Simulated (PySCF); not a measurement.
How methods differ on the ionisation energy of Bh⁹⁵⁺

Bh⁹⁵⁺ [Ne] 3s2 (1S) → Bh⁹⁶⁺ [Ne] 3s1 (2S), as a difference of total energies. Calculation: PySCF 2.14, in an uncontracted even-tempered set (16 s from 41 bohr⁻², ratio 2.5; 13 p from 54 bohr⁻², ratio 2.5; 4 d from 190 bohr⁻², ratio 2.7; 4 f from 290 bohr⁻², ratio 2.7); the spin-free X2C one-electron Hamiltonian (Gaussian nucleus). Correlated levels: outer shells: 1s2 frozen; virtual orbitals above 40 to 60 times the deepest correlated orbital energy dropped. The calculations carry no spin-orbit coupling.

```
                method  ionisation energy (eV)
                   UHF                 17784.9
                   LDA                 17791.0
                   PBE                 17802.7
                  PBE0                 17798.5
                r2SCAN                 17785.5
                   M06                 17794.8
                B2PLYP                 17794.0
    MP2 (outer shells)                 17787.7
SCS-MP2 (outer shells)                 17787.9
```

**Question.** How much does correlation contribute at MP2 (outer shells)?

**Answer.** 17787.7 − (17784.9) = 2.8 eV, measured against UHF.

Breit and QED terms and the two-electron picture change are absent.

For comparison: 17700 ± 400 eV (theoretical estimate listed by NIST; NIST Atomic Spectra Database, ionization energies).
